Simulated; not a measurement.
Calculated with an electronic-structure code (gas phase, PBE0-D4/def2-TZVP geometries, no zero-point term in ΔE). CCSD(T)/CBS is the MP2 limit (def2-TZVPP, def2-QZVPP) plus CCSD(T) − MP2 in def2-TZVPP, frozen cores. DFT in def2-TZVPP. For Ge outer-core shells are correlated without core-valence functions, which leaves a few kJ/mol of doubt a bond. Scalar relativity is left out up to krypton. Each species was taken in one conformer, which may not be the lowest.

`[CH3][AlH][S][GeH3]` + `NC[SiH3]` → `[CH3][AlH][NH]C[SiH3]` + `[SH][GeH3]`  (ligand exchange at the Al–S bond)

```tsv
level	ΔE (kcal/mol)
r2SCAN-D4	7.3
PBE0	8.0
```

Q: What does CCSD(T)/CBS give? (An estimate is asked.)

A: The calculation gave: +7.7 kcal/mol. The listed levels differ from it by -0.4, 0.3 kcal/mol.

Largest T1 diagnostic among the species: 0.012.

At CCSD(T), def2-SVP lies −2.1 kcal/mol from the extrapolated value and def2-TZVPP −0.8 kcal/mol. From r2SCAN to r2SCAN0 (25 % exact exchange), in def2-TZVPP and without D4, ΔE moves by +0.7 kcal/mol. Leaving LDA and LC-ωPBE aside and taking each functional with its dispersion term where it has one, the values, not all of them listed here, spread over 3.4 kcal/mol, from BLYP-D4 to PBE-QIDH. LDA lies −0.9 kcal/mol from PBE without D4.

CCSD(T)/CBS has its own doubt, a few kJ/mol and more with outer-core shells, so smaller differences from it don't rank the levels.

Wall-clock times of runs on species here (6 to 15 atoms): BLYP-D4/def2-TZVPP single point (4 runs), 1.3 to 1.8 s each; CCSD(T)/def2-SVP single point (4 runs), 1.1 to 6.5 s each; MP2/def2-QZVPP single point (4 runs), 7.5 to 26 s each; CCSD(T)/def2-TZVPP single point (4 runs), 13 s to 3.4 min each. They ran on 2 to 4 threads of Arm Neoverse V2 or Intel Xeon 6975P-C (where recorded). Some hosts were shared with other jobs. The program was a development build.
